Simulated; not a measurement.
All-electron atom: Br6+ in [Ne] 3s2 3p5.75 3d10 4s1 5s0.25 (fractional occupations, a model configuration).

Method: Dirac Kohn-Sham, LDA (Slater exchange, Perdew-Wang correlation), spin-unpolarised, spherical densities, point nucleus; open shells fill j = l - 1/2 first; computed with a radial shooting solver on a logarithmic mesh with Libxc functionals.

Energy parts (hartree):
| part | energy |
|---|---|
| total | -2591.58235 |
| kinetic | 2656.93096 |
| electron-nucleus | -6160.12188 |
| Hartree | 997.53978 |
| exchange-correlation | -85.93121 |

Orbitals (lengths in bohr, moments of r in powers of bohr; r(90%) holds 90 % of the orbital's charge):
orbital  occ.  eigenvalue (hartree)  r(90%)
1s1/2       2             -492.1675  0.0765
2s1/2       2             -67.17206   0.293
2p1/2       2             -60.91864   0.266
2p3/2       4             -59.17406   0.272
3s1/2       2             -12.22485   0.818
3p1/2       2             -10.04176   0.844
3p3/2    3.75              -9.78656   0.859
3d3/2       4              -5.97338   0.936
3d5/2       6              -5.93193   0.942
4s1/2       1              -3.63591    2.03
5s1/2    0.25              -1.74061    3.89

The highest occupied level is 5s1/2 at -47.364 eV. Summed over all electrons, <r^2> = 11.52 bohr^2, which gives a Langevin (diamagnetic) susceptibility term of -9.13 x 10^-6 cm^3/mol. The density falls to 0.001 e/bohr^3 at r = 3.14 bohr.

The run behind this took 0.09 s on one thread (processor not recorded).
